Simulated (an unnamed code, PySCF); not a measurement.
C$_{4}$H$_{12}$O$_{2}$Si, charge +1, doublet, at a GFN2-xTB geometry (a state made from the parent by changing its charge; the spin is typed, not shown lowest), with bond 17-7 at 2.4 times its length. Base run: CASSCF(5,7)/STO-3G (PySCF).

Here is a job for PySCF.
```python
from pyscf import gto, scf, mcscf
import numpy

mol = gto.Mole()
mol.atom = '''
    C    -2.10173562   -1.50525296    0.68774317
    O    -0.80948228   -0.96913712    0.51936112
    Si   -0.04364841    0.24768402   -0.16798769
    C    -0.62865289    2.00900400    0.40459333
    C    -0.27525833    0.37638019   -2.09254715
    O     1.52525191    0.19255515    0.08899196
    C     2.50374719   -0.57472526    0.73042997
    H    -2.02001852   -2.34915731    1.37193445
    H    -2.49393356   -1.84884143   -0.27044033
    H    -2.77689753   -0.75685253    1.10350211
    H    -1.64602537    2.18093075    0.07378247
    H     0.02850831    2.76474972   -0.00772343
    H    -0.57911479    2.02824992    1.48848712
    H    -0.01066327   -0.58800432   -2.51392349
    H     0.37859854    1.14357023   -2.48864744
    H    -1.30766148    0.61338691   -2.32055564
    H     3.75452238    0.95637588    2.45559603
    H     2.06924667   -1.43525795    1.23641573
    H     3.22937595   -0.90336400   -0.01839389
'''
mol.basis = 'sto-3g'
mol.charge = 1
mol.spin = 1
mol.verbose = 3
mol.build()

mf = scf.ROHF(mol)
mf.kernel()
mc = mcscf.CASSCF(mf, 7, 5)
mc.fix_spin_(ss=0.75)
mc.kernel()
occ = numpy.linalg.eigvalsh(mc.fcisolver.make_rdm1(mc.ci, mc.ncas, mc.nelecas))[::-1]
ss = mc.fcisolver.spin_square(mc.ci, mc.ncas, mc.nelecas)[0]
print('natural occupations', occ.round(4), ' <S^2>', round(ss, 4))
```

Programs used: unnamed code, PySCF; a row that names a program was run with it.

The base run was repeated with changes; each row names its change, and settings that it needs were set with it.

```tsv
change	ΔE vs base (kcal/mol)	natural occupations	<S^2> of the state	outcome
base	0.000	1.98 1.98 1.00 0.02 0.02 0.00 0.00	0.75	converged
fix_spin_ = off	0.000	1.98 1.98 1.00 0.02 0.02 0.00 0.00	0.75	converged
conv_tol = 1e-5	0.002	1.98 1.98 1.00 0.02 0.02 0.00 0.00	0.75	converged
orbitals = fixed (CASCI)	19.61	2.00 1.99 1.00 0.00 0.00 0.00 0.00	0.75	converged
correction = SC-NEVPT2	(withheld)	1.98 1.98 1.00 0.02 0.02 0.00 0.00	0.75	converged
code = unnamed; correction = SC-NEVPT2, all electrons	-214.2	-	-	converged
active space = 7 electrons, 7 orbitals	-	-	-	not converged
active space = 9 electrons, 7 orbitals	-	-	-	not converged
active space = 9 electrons, 8 orbitals	-50.54	2.00 1.99 1.97 1.81 1.00 0.19 0.03 0.01	0.75	converged
state_average = 2 states	(withheld)	-	-	converged
active space = 3 electrons, 5 orbitals	-18.99	1.75 1.00 0.25 0.00 0.00	0.75	converged
```

The base run ended in a higher local minimum: the smaller space of 3 electrons in 5 orbitals lies below it, and the base occupations show no partly broken bond pair. Every ΔE is measured from that solution.

Problem. Some entries are withheld; supply them.

Solution. 
- correction = SC-NEVPT2, ΔE vs base (kcal/mol): -205.7
- state_average = 2 states, ΔE vs base (kcal/mol): -39.46 (negative only because the base run is in a higher local minimum; averaging cannot take a state below its best state-specific energy in the same active space)

Active orbitals are taken around the Fermi level unless the row says otherwise; CASSCF can end in different local minima, and two programs can end on different orbitals. State-averaged rows give the lowest state.

Open shells are given as the SCF converged; they aren't shown to be the lowest states, and a large step between rows can be another state.
